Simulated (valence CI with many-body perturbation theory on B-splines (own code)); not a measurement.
**E1 transitions of Hs¹⁰¹⁺**

Calculated by valence CI with perturbative core correlation (CI+MBPT): five valence electrons over a frozen Dirac-Fock core [He], a basis of 11 s, 11 p, 10 d, 8 f, 5 g, 2 h functions for each j, with the one-electron correlation potential Σ1, the two-electron term Σ2, the three-electron term Σ3, Breit, model QED; selected CI, second order for the rest, scaled by the run's own slope (own B-spline code, finite nucleus).

No measured spectrum was set against this ion. As an estimate, large intervals hold to a few tenths of a per cent, small ones and those within an open d or f shell to about a per cent. Among the levels kept, up to 5000 cm⁻¹ of a level comes from second order outside the variational space, and about a tenth of that is noise between levels of different J, which matters for small intervals.

Lines 201 to 250 of 600 in falling wavelength, among levels below 276900 × 10³ cm⁻¹, chosen from the strongest by gf and those to the six lowest levels. Wavelengths and rates use the calculated energies. Electric multipoles are in the length gauge with retardation, E1 and E2 with the static RPA response of the core. Weak lines are less certain than strong ones. Lines between different terms over intervals too small for the method are left out, as are lines whose strength nearly cancels.

Levels are named by their leading jj configuration (3d3/2^4 stands for four electrons in 3d with j = 3/2), which in mixed levels can hold well under half, so a name can repeat and another be missing. Letters in brackets count levels of one name in rising energy.

| λ vac (Å) | Upper | Lower | A (s⁻¹) | S (a.u.) |
| --- | --- | --- | --- | --- |
| 4.475 | (2s^2 2p1/2 2p3/2 3d3/2) J=3/2 [b] | (2s^2 2p1/2 2p3/2 3p1/2) J=3/2 [b] | 3.55e+13 | 6.28e-03 |
| 4.444 | (2s^2 2p1/2 2p3/2 3d3/2) J=1/2 [b] | (2s^2 2p1/2 2p3/2 3p1/2) J=3/2 [b] | 4.15e+13 | 3.59e-03 |
| 4.432 | (2s^2 2p1/2^2 5p1/2) J=1/2 | (2s^2 2p1/2^2 4d3/2) J=3/2 | 7.97e+13 | 6.85e-03 |
| 4.405 | (2s^2 2p1/2^2 5s) J=1/2 | (2s^2 2p1/2^2 4p3/2) J=3/2 | 1.47e+14 | 1.24e-02 |
| 4.393 | (2s 2p1/2^2 2p3/2 3d3/2) J=5/2 [a] | (2s 2p1/2^2 2p3/2 3p1/2) J=3/2 [a] | 3.05e+13 | 7.66e-03 |
| 4.382 | (2s 2p1/2^2 2p3/2 3d3/2) J=5/2 [a] | (2s 2p1/2^2 2p3/2 3p1/2) J=5/2 | 3.50e+13 | 8.73e-03 |
| 4.382 | (2s^2 2p1/2^2 3d3/2) J=3/2 | (2s^2 2p1/2^2 3p1/2) J=1/2 | 6.56e+13 | 1.09e-02 |
| 4.381 | (2s 2p1/2^2 2p3/2 3p3/2) J=3/2 [a] | (2s 2p1/2^2 2p3/2 3s) J=3/2 [a] | 6.91e+13 | 1.15e-02 |
| 4.380 | (2s 2p1/2^2 2p3/2 3d3/2) J=3/2 [b] | (2s 2p1/2^2 2p3/2 3p1/2) J=3/2 [b] | 2.87e+13 | 4.77e-03 |
| 4.380 | (2s 2p1/2^2 2p3/2 3d3/2) J=3/2 [b] | (2s 2p1/2^2 2p3/2 3p1/2) J=1/2 | 3.64e+13 | 6.05e-03 |
| 4.375 | (2s 2p1/2^2 2p3/2 3d3/2) J=5/2 [b] | (2s 2p1/2^2 2p3/2 3p1/2) J=3/2 [b] | 6.64e+13 | 1.65e-02 |
| 4.374 | (2s 2p1/2^2 2p3/2 3d3/2) J=3/2 [a] | (2s 2p1/2^2 2p3/2 3p1/2) J=3/2 [a] | 5.27e+13 | 8.70e-03 |
| 4.373 | (2s 2p1/2^2 2p3/2 3p3/2) J=5/2 [b] | (2s 2p1/2^2 2p3/2 3s) J=3/2 [b] | 6.99e+13 | 1.73e-02 |
| 4.369 | (2s^2 2p1/2 2p3/2 3d5/2) J=3/2 [a] | (2s 2p1/2^2 2p3/2 3s) J=3/2 [b] | 4.26e+12 | 7.02e-04 |
| 4.369 | (2s^2 2p1/2 2p3/2 3d3/2) J=5/2 [a] | (2s^2 2p1/2 2p3/2 3p1/2) J=5/2 | 1.73e+13 | 4.26e-03 |
| 4.368 | (2s 2p1/2^2 2p3/2 3d3/2) J=7/2 | (2s 2p1/2^2 2p3/2 3p1/2) J=5/2 | 6.59e+13 | 2.17e-02 |
| 4.363 | (2s 2p1/2^2 2p3/2 3d3/2) J=3/2 [a] | (2s 2p1/2^2 2p3/2 3p1/2) J=5/2 | 1.37e+13 | 2.24e-03 |
| 4.363 | (2s^2 2p1/2 2p3/2 3p3/2) J=1/2 [a] | (2s^2 2p1/2 2p3/2 3s) J=3/2 [b] | 2.29e+13 | 1.88e-03 |
| 4.362 | (2s^2 2p1/2 2p3/2 3d5/2) J=5/2 [a] | (2s 2p1/2^2 2p3/2 3s) J=3/2 [b] | 1.34e+12 | 3.30e-04 |
| 4.360 | (2s^2 2p1/2 2p3/2 3d3/2) J=5/2 [a] | (2s^2 2p1/2 2p3/2 3p1/2) J=3/2 [a] | 4.88e+13 | 1.20e-02 |
| 4.359 | (2s^2 2p1/2 2p3/2 3p3/2) J=3/2 [a] | (2s^2 2p1/2 2p3/2 3s) J=3/2 [b] | 5.47e+13 | 8.95e-03 |
| 4.353 | (2s^2 2p1/2 2p3/2 3d3/2) J=3/2 [a] | (2s^2 2p1/2 2p3/2 3p1/2) J=3/2 [a] | 2.33e+13 | 3.79e-03 |
| 4.351 | (2s 2p1/2^2 2p3/2 3d3/2) J=1/2 [a] | (2s 2p1/2^2 2p3/2 3p1/2) J=3/2 [a] | 6.76e+13 | 5.50e-03 |
| 4.349 | (2s^2 2p1/2 2p3/2 3p3/2) J=1/2 [a] | (2s^2 2p1/2 2p3/2 3s) J=1/2 | 5.58e+13 | 4.53e-03 |
| 4.349 | (2s^2 2p1/2 2p3/2 3d3/2) J=3/2 [a] | (2s^2 2p1/2 2p3/2 3p1/2) J=1/2 | 3.70e+13 | 6.02e-03 |
| 4.348 | (2s^2 2p1/2 2p3/2 3d3/2) J=7/2 | (2s^2 2p1/2 2p3/2 3p1/2) J=5/2 | 6.67e+13 | 2.17e-02 |
| 4.348 | (2s 2p1/2^2 2p3/2 3d3/2) J=1/2 [b] | (2s 2p1/2^2 2p3/2 3p1/2) J=3/2 [b] | 7.43e+12 | 6.02e-04 |
| 4.348 | (2s 2p1/2^2 2p3/2 3d3/2) J=1/2 [b] | (2s 2p1/2^2 2p3/2 3p1/2) J=1/2 | 5.93e+13 | 4.81e-03 |
| 4.347 | (2s^2 2p1/2 2p3/2 3p3/2) J=5/2 [a] | (2s^2 2p1/2 2p3/2 3s) J=5/2 | 3.98e+12 | 9.68e-04 |
| 4.345 | (2s^2 2p1/2 2p3/2 3p3/2) J=3/2 [a] | (2s^2 2p1/2 2p3/2 3s) J=1/2 | 1.85e+13 | 3.00e-03 |
| 4.336 | (2s^2 2p1/2 2p3/2 3p3/2) J=3/2 [a] | (2s^2 2p1/2 2p3/2 3s) J=5/2 | 1.20e+13 | 1.94e-03 |
| 4.336 | (2s^2 2p1/2 2p3/2 3p3/2) J=7/2 | (2s^2 2p1/2 2p3/2 3s) J=5/2 | 9.32e+13 | 3.00e-02 |
| 4.336 | (2s 2p1/2^2 2p3/2 3p3/2) J=5/2 [a] | (2s 2p1/2^2 2p3/2 3s) J=3/2 [a] | 3.77e+13 | 9.11e-03 |
| 4.333 | (2s^2 2p1/2 2p3/2 3d5/2) J=3/2 [a] | (2s 2p1/2^2 2p3/2 3s) J=1/2 | 4.81e+12 | 7.72e-04 |
| 4.331 | (2s 2p1/2^2 2p3/2 3p3/2) J=7/2 | (2s 2p1/2^2 2p3/2 3s) J=5/2 | 9.28e+13 | 2.98e-02 |
| 4.329 | (2s^2 2p1/2 2p3/2 3d3/2) J=1/2 [a] | (2s^2 2p1/2 2p3/2 3p1/2) J=3/2 [a] | 4.57e+12 | 3.66e-04 |
| 4.329 | (2s^2 2p1/2 2p3/2 3p3/2) J=5/2 [a] | (2s^2 2p1/2 2p3/2 3s) J=3/2 [a] | 9.03e+13 | 2.17e-02 |
| 4.325 | (2s^2 2p1/2 2p3/2 3d3/2) J=1/2 [a] | (2s^2 2p1/2 2p3/2 3p1/2) J=1/2 | 6.02e+13 | 4.81e-03 |
| 4.325 | (2s^2 2p1/2 2p3/2 3d5/2) J=5/2 [b] | (2s 2p1/2^2 2p3/2 3s) J=3/2 [b] | 1.11e+13 | 2.66e-03 |
| 4.323 | (2s^2 2p1/2 2p3/2 3p3/2) J=1/2 [a] | (2s^2 2p1/2 2p3/2 3s) J=3/2 [a] | 1.34e+13 | 1.07e-03 |
| 4.321 | (2s 2p1/2^2 2p3/2 3p3/2) J=1/2 [b] | (2s 2p1/2^2 2p3/2 3s) J=3/2 [b] | 3.38e+12 | 2.69e-04 |
| 4.319 | (2s^2 2p1/2 2p3/2 3p3/2) J=3/2 [a] | (2s^2 2p1/2 2p3/2 3s) J=3/2 [a] | 6.62e+12 | 1.05e-03 |
| 4.318 | (2s^2 2p1/2 2p3/2 3d3/2) J=5/2 [b] | (2s^2 2p1/2 2p3/2 3p1/2) J=5/2 | 1.87e+13 | 4.46e-03 |
| 4.317 | (2s 2p1/2^2 2p3/2 3p3/2) J=1/2 [a] | (2s 2p1/2^2 2p3/2 3s) J=3/2 [a] | 7.46e+13 | 5.92e-03 |
| 4.314 | (2s 2p1/2^2 2p3/2 3p3/2) J=3/2 [b] | (2s 2p1/2^2 2p3/2 3s) J=3/2 [b] | 3.40e+13 | 5.38e-03 |
| 4.313 | (2s 2p1/2^2 2p3/2 3d5/2) J=7/2 [b] | (2s^2 2p1/2^2 4d5/2) J=5/2 | 4.78e+11 | 1.51e-04 |
| 4.309 | (2s^2 2p1/2 2p3/2 3d3/2) J=5/2 [b] | (2s^2 2p1/2 2p3/2 3p1/2) J=3/2 [a] | 6.61e+12 | 1.57e-03 |
| 4.309 | (2s^2 2p1/2 2p3/2 3d3/2) J=3/2 [b] | (2s^2 2p1/2 2p3/2 3p1/2) J=5/2 | 1.41e+13 | 2.23e-03 |
| 4.304 | (2s^2 2p1/2^2 3p3/2) J=3/2 | (2s^2 2p1/2^2 3s) J=1/2 | 9.59e+13 | 1.51e-02 |
| 4.301 | (2s^2 2p1/2 2p3/2 3d3/2) J=3/2 [b] | (2s^2 2p1/2 2p3/2 3p1/2) J=3/2 [a] | 1.44e+13 | 2.26e-03 |

Run time: the run behind this needed 81 s on one thread of Arm Neoverse V1. The host was shared with other jobs.
